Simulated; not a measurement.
Basis-set series for CH₄FInOS (`C[O][In]([F])[SH]`). Charge 0, multiplicity 1. In takes the def2 core potential. Geometry: relaxed with PBE0-D4/def2-TZVP. It is one conformer, not always the lowest.

Z-matrix (Å, degrees):
```
C
O 1 1.412
H 1 1.095 2 109.1
H 1 1.096 2 113.7 3 120.5
H 1 1.096 2 109.9 3 -118.4
In 2 1.961 1 121.8 3 -129.0
S 6 2.345 2 127.7 1 -178.3
F 6 1.948 2 111.8 1 2.3
H 7 1.345 6 92.1 2 0.5
```

```tsv
functional	basis	functions	energy (Eh)	HOMO (eV)	LUMO (eV)
PBE0-D4	def2-SVP	106	-803.30341	-7.70	-1.97
PBE0-D4	def2-TZVPP	241	-803.71986	-7.87	-2.14
ωB97M-V	def2-SVP	106	-803.51299	-9.99	0.03
ωB97M-V	def2-TZVPP	241	-803.93616	-10.18	-0.22
```

Q: Give the rows for def2-QZVPP. (Best estimate.)

A: Computed: 
| functional | basis | functions | energy (Eh) | HOMO (eV) | LUMO (eV) |
| --- | --- | --- | --- | --- | --- |
| PBE0-D4 | def2-QZVPP | 443 | -803.74669 | -7.90 | -2.21 |
| ωB97M-V | def2-QZVPP | 443 | -803.96180 | -10.22 | -0.41 |

Wall-clock times of runs on this molecule (9 atoms): PBE0-D4/def2-SVP single point, 1.1 s; PBE0-D4/def2-TZVP vibrational analysis, 2 min. They ran on 4 threads of Intel Xeon at 2.8 GHz. The hosts were shared, so the times are rough. The program was a development build.
